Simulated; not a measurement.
Reaction (ligand exchange at the Si–C bond): `[NH2][Al]([Cl])[CH2][SiH3]` + `OBF` → `FBO[SiH3]` + `[CH3][Al]([NH2])[Cl]`

Program: an electronic-structure code. Geometries: PBE0-D4/def2-TZVP. ΔE: electronic, gas phase. CCSD(T)/CBS is the MP2 limit (def2-TZVPP, def2-QZVPP) plus CCSD(T) − MP2 in def2-TZVPP, frozen cores. This one scheme is used for every species. Functionals use def2-TZVPP. B3LYP here is the variant with VWN-RPA as its local correlation; programs differ in this. Each species was taken in one conformer, which may not be the lowest.

```csv
level,ΔE (kJ/mol),difference from CCSD(T)/CBS
ωB97X-V,-75.5,-0.1
ωB97M-V,-74.4,1.0
B2PLYP,-82.0,-6.6
PBE,-65.8,9.6
r2SCAN,-74.7,0.7
PBE0,-69.1,6.3
B3LYP,-84.0,-8.6
HF/def2-TZVPP,-98.2,-22.8
MP2/def2-TZVPP,-75.2,0.2
SCS-MP2/def2-TZVPP,-80.4,-5.0
CCSD(T)/def2-TZVPP,-74.5,0.9
HF/def2-QZVPP,-100.1,-24.7
MP2/def2-QZVPP,-76.4,-1.0
SCS-MP2/def2-QZVPP,-81.6,-6.2
HF/CBS(def2),-100.3,-24.9
CCSD/CBS(def2),-78.9,-3.5
CCSD(T)/CBS,-75.4,0
```

Largest T1 diagnostic among the species: 0.013.

In def2-TZVPP, CCSD(T) changes the Hartree–Fock value by +23.7 kJ/mol (the triples alone add +3.5 kJ/mol) and MP2 changes it by +23.0 kJ/mol. The D4 term adds +5.7 kJ/mol with B3LYP and +3.4 kJ/mol with PBE0; it sums over pairs of atoms, weighted by their polarisabilities, and B3LYP, whose exchange is more repulsive, gets the larger term.

CCSD(T)/CBS has its own doubt, a few kJ/mol and more with outer-core shells, so smaller differences from it don't rank the levels.

Wall-clock times of runs on species here (5 to 12 atoms): PBE0-D4/def2-TZVPP single point (4 runs), 1.6 to 4.8 s each on 2 to 4 threads; PBE0-D4/def2-TZVP vibrational analysis (3 runs), 33 s to 2.3 min each on 2 threads. They ran on AMD EPYC 7R13 or Arm Neoverse V1 (where recorded). Some hosts were shared, so the times are rough. The program was a development build.
